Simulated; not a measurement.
All-electron atom: Pt I in [Xe] 4f14 5d9 6s1 (the NIST ground configuration).

All-electron calculation, scalar-relativistic Kohn-Sham, PBE, spin-polarised, spherical densities, finite nucleus; open shells are filled with parallel spins first (spin-orbit coupling, left out, can overturn this in heavy ions); Fermi nuclear charge, rms radius 5.427 fm. Program: a radial shooting solver on a logarithmic mesh with Libxc functionals.

Energy parts (hartree):
total: -18409.6971
kinetic: 20521.2580
electron-nucleus: -45739.3713
Hartree: 7162.5639
exchange-correlation: -354.1477

Orbitals (lengths in bohr, moments of r in powers of bohr; r(max) is where P^2 peaks):
[
 {"orbital": "1s up", "occ.": "1", "eigenvalue (hartree)": "-2881.021", "<1/r>": "93.91", "r(max)": "0.01062"},
 {"orbital": "1s down", "occ.": "1", "eigenvalue (hartree)": "-2881.020", "<1/r>": "93.91", "r(max)": "0.01062"},
 {"orbital": "2s up", "occ.": "1", "eigenvalue (hartree)": "-506.1542", "<1/r>": "22.01", "r(max)": "0.06123"},
 {"orbital": "2s down", "occ.": "1", "eigenvalue (hartree)": "-506.1518", "<1/r>": "22.01", "r(max)": "0.06123"},
 {"orbital": "2p up", "occ.": "3", "eigenvalue (hartree)": "-438.7961", "<1/r>": "19.66", "r(max)": "0.05059"},
 {"orbital": "2p down", "occ.": "3", "eigenvalue (hartree)": "-438.7942", "<1/r>": "19.66", "r(max)": "0.05059"},
 {"orbital": "3s up", "occ.": "1", "eigenvalue (hartree)": "-118.8925", "<1/r>": "8.160", "r(max)": "0.1726"},
 {"orbital": "3s down", "occ.": "1", "eigenvalue (hartree)": "-118.8914", "<1/r>": "8.160", "r(max)": "0.1726"},
 {"orbital": "3p up", "occ.": "3", "eigenvalue (hartree)": "-99.26581", "<1/r>": "7.465", "r(max)": "0.1717"},
 {"orbital": "3p down", "occ.": "3", "eigenvalue (hartree)": "-99.26463", "<1/r>": "7.465", "r(max)": "0.1717"},
 {"orbital": "3d up", "occ.": "5", "eigenvalue (hartree)": "-77.94463", "<1/r>": "7.031", "r(max)": "0.1398"},
 {"orbital": "3d down", "occ.": "5", "eigenvalue (hartree)": "-77.94284", "<1/r>": "7.031", "r(max)": "0.1398"},
 {"orbital": "4s up", "occ.": "1", "eigenvalue (hartree)": "-25.54590", "<1/r>": "3.491", "r(max)": "0.3899"},
 {"orbital": "4s down", "occ.": "1", "eigenvalue (hartree)": "-25.54336", "<1/r>": "3.491", "r(max)": "0.3899"},
 {"orbital": "4p up", "occ.": "3", "eigenvalue (hartree)": "-19.10675", "<1/r>": "3.157", "r(max)": "0.4100"},
 {"orbital": "4p down", "occ.": "3", "eigenvalue (hartree)": "-19.10429", "<1/r>": "3.157", "r(max)": "0.4100"},
 {"orbital": "4d up", "occ.": "5", "eigenvalue (hartree)": "-11.27547", "<1/r>": "2.826", "r(max)": "0.4181"},
 {"orbital": "4d down", "occ.": "5", "eigenvalue (hartree)": "-11.27259", "<1/r>": "2.826", "r(max)": "0.4182"},
 {"orbital": "5s up", "occ.": "1", "eigenvalue (hartree)": "-3.74502", "<1/r>": "1.416", "r(max)": "0.8694"},
 {"orbital": "5s down", "occ.": "1", "eigenvalue (hartree)": "-3.72869", "<1/r>": "1.418", "r(max)": "0.8688"},
 {"orbital": "4f up", "occ.": "7", "eigenvalue (hartree)": "-2.57528", "<1/r>": "2.389", "r(max)": "0.3850"},
 {"orbital": "4f down", "occ.": "7", "eigenvalue (hartree)": "-2.57114", "<1/r>": "2.390", "r(max)": "0.3850"},
 {"orbital": "5p up", "occ.": "3", "eigenvalue (hartree)": "-2.06685", "<1/r>": "1.197", "r(max)": "0.9784"},
 {"orbital": "5p down", "occ.": "3", "eigenvalue (hartree)": "-2.04568", "<1/r>": "1.201", "r(max)": "0.9773"},
 {"orbital": "5d up", "occ.": "5", "eigenvalue (hartree)": "-0.23927", "<1/r>": "0.7847", "r(max)": "1.265"},
 {"orbital": "6s up", "occ.": "1", "eigenvalue (hartree)": "-0.22351", "<1/r>": "0.4377", "r(max)": "2.378"},
 {"orbital": "5d down", "occ.": "4", "eigenvalue (hartree)": "-0.20661", "<1/r>": "0.7903", "r(max)": "1.259"},
 {"orbital": "6s down", "occ.": "0", "eigenvalue (hartree)": "-0.18634", "<1/r>": "0.4298", "r(max)": "2.389"},
 {"orbital": "6p up", "occ.": "0", "eigenvalue (hartree)": "-0.04005", "<1/r>": "0.2651", "r(max)": "3.555"}
]

The highest occupied level is 5d down at -5.622 eV. The spin density at the nucleus is 112.7 e/bohr^3 (1s 0.3, 2s -0.4, 3s 0.1, 4s 0.6, 5s -4.8, 6s 117.0). Spin moment in Bohr magnetons: 2. The density falls to 0.001 e/bohr^3 at r = 4.35 bohr.

Time and hardware: the calculation behind this took 0.46 s of wall time on one thread of Arm Neoverse N1. The host was shared, so the time is rough.
